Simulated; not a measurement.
Results of a calculation; reference values are marked as such.
Zn+, 29 electrons, occupied as [Ar] 3d10 4s1.

Level of theory: Dirac Kohn-Sham, LDA (Slater exchange, Perdew-Zunger correlation), spin-unpolarised, spherical densities, finite nucleus; Fermi nuclear charge, rms radius 3.9283 fm (a radial shooting solver on a logarithmic mesh with Libxc functionals).

Energy parts (eV):
part                       energy
total                  -48789.967
kinetic                 49676.366
electron-nucleus      -117508.651
Hartree                 20908.925
exchange-correlation    -1866.607

Orbitals (lengths in bohr, moments of r in powers of bohr; <r^-3> diverges for s and p1/2; r(max) is where P^2 peaks; r(90%) holds 90 % of the orbital's charge):
orbital  occ.  eigenvalue (eV)  <r^-3>  r(90%)   r(max)       <r^4>
1s1/2       2        -9514.359       -  0.0900  0.03296  0.00002998
2s1/2       2        -1165.345       -   0.351   0.1897    0.006369
2p1/2       2        -1028.686       -   0.321   0.1502    0.004530
2p3/2       4        -1004.864   768.4   0.326   0.1530    0.004799
3s1/2       2        -138.3374       -    1.02   0.5888      0.4754
3p1/2       2         -95.0694       -    1.09   0.5867      0.6228
3p3/2       4         -91.9954   99.81    1.11   0.5951      0.6632
3d3/2       4         -20.3336   9.737    1.57   0.5621       3.252
3d5/2       6         -19.9729   9.470    1.59   0.5652       3.382
4s1/2       1         -14.3463       -    3.58    1.977       69.55

The highest occupied level is 4s1/2 at -14.346 eV. For comparison, the ionisation energy in NIST's Atomic Spectra Database is 17.964 eV (measured). In exact Kohn-Sham theory the highest level is minus the ionisation energy, but local and semilocal functionals leave it too shallow, through self-interaction and a potential that decays too fast; potentials with the right tail come closer. Summed over all electrons, <r^2> = 22.41 bohr^2, which gives a Langevin (diamagnetic) susceptibility term of -17.7 x 10^-6 cm^3/mol. The electron density at the nucleus is 2.495e+04 e/bohr^3.

Beside tabulated values, note that spin-unpolarised runs miss the spin-polarisation part of the exchange energy of open shells.

Time and hardware: the calculation behind this took 0.1 s on one thread (processor not recorded).
